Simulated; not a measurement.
Results of a calculation; reference values are marked as such.
Hs V, configuration [Xe] 4f14 5d10 5f14 6s1 6p6 6d4 7s1 (not the ground configuration).

Level of theory: Dirac Kohn-Sham, LDA (Slater exchange, Perdew-Wang correlation), spin-unpolarised, spherical densities, point nucleus; open shells fill j = l - 1/2 first (a radial shooting solver on a logarithmic mesh with Libxc functionals).

Energy parts (Ry):
part                        energy
total                  -85873.2233
kinetic                119876.3841
electron-nucleus      -235087.3384
Hartree                 30600.9654
exchange-correlation    -1263.2344

Orbitals (lengths in bohr, moments of r in powers of bohr; <r^-3> diverges for s and p1/2):
orbital  occ.  eigenvalue (Ry)      <r>       <r^4>  <r^-3>   <1/r>  small-component weight
1s1/2       2        -12819.69  0.01045   7.732e-08       -   173.7                1.90e-01
2s1/2       2        -2562.017  0.04299   9.539e-06       -   45.80                4.63e-02
2p1/2       2        -2479.820  0.03383   5.145e-06       -   45.48                4.64e-02
2p3/2       4        -1828.805  0.04656  0.00001387   64300   27.51                3.59e-02
3s1/2       2        -681.1635   0.1135   0.0003429       -   16.12                1.62e-02
3p1/2       2        -644.5192   0.1056   0.0002820       -   15.94                1.61e-02
3p3/2       4        -488.3580   0.1283   0.0005768   17160   11.15                1.30e-02
3d3/2       4        -435.5223   0.1095   0.0003498    3103   11.06                1.29e-02
3d5/2       6        -407.7390   0.1158   0.0004211    2132   10.30                1.22e-02
4s1/2       2        -192.6041   0.2440    0.006517       -   6.857                6.23e-03
4p1/2       2        -175.5174   0.2404    0.006390       -   6.717                6.12e-03
4p3/2       4        -131.6745   0.2825     0.01189    4934   5.081                4.90e-03
4d3/2       4        -106.2961   0.2743     0.01143   867.0   4.915                4.68e-03
4d5/2       6        -98.98182   0.2857     0.01332   575.0   4.645                4.43e-03
4f5/2       6        -65.56537   0.2656     0.01130   154.4   4.426                4.08e-03
4f7/2       8        -63.44718   0.2709     0.01214   140.9   4.325                3.97e-03
5s1/2       2        -50.52994   0.4864     0.09767       -   3.150                2.31e-03
5p1/2       2        -43.18456   0.4973      0.1093       -   3.026                2.19e-03
5p3/2       4        -30.95885   0.5822      0.2048    1366   2.390                1.70e-03
5d3/2       4        -20.61625   0.6219      0.2838   213.4   2.181                1.46e-03
5d5/2       6        -18.85976   0.6484      0.3356   138.3   2.069                1.36e-03
5f5/2       6         -6.90377   0.7850      0.8959   25.50   1.662                9.26e-04
5f7/2       8         -6.56734   0.8043      0.9929   22.76   1.619                8.87e-04
6s1/2       1        -11.26033    1.016       1.854       -   1.369                6.43e-04
6p1/2       2         -8.77818    1.095       2.580       -   1.251                5.51e-04
6p3/2       4         -6.39509    1.320       5.449   252.6  0.9900                3.84e-04
6d3/2       4         -3.59936    1.668       14.98   26.43  0.7672                2.34e-04
6d5/2       0         -3.38640    1.751       18.11   16.65  0.7262                2.12e-04
6f5/2       0         -1.39383    3.120       186.5   1.077  0.3915                6.22e-05
6f7/2       0         -1.37982    3.163       195.9  0.9969  0.3861                6.11e-05
7s1/2       1         -3.28467    2.250       43.51       -  0.5753                1.42e-04
7p1/2       0         -2.63499    2.526       69.84       -  0.5086                1.14e-04
7p3/2       0         -2.19733    2.938       126.3   50.00  0.4322                8.97e-05
7d3/2       0         -1.45309    3.793       360.0   5.822  0.3391                6.07e-05
7d5/2       0         -1.40481    3.916       408.8   3.886  0.3287                5.80e-05

The highest occupied level is 7s1/2 at -44.690 eV. The configuration is held as typed, so some empty levels lie below it. The density falls to 0.001 e/bohr^3 at r = 3.56 bohr.

Run on one thread of a shared host, so times are rough (Intel(R) Xeon(R) Platinum 8259CL CPU @ 2.50GHz): 0.41 s of CPU time, 0.41 s wall, 15 iterations on 2554 mesh points.
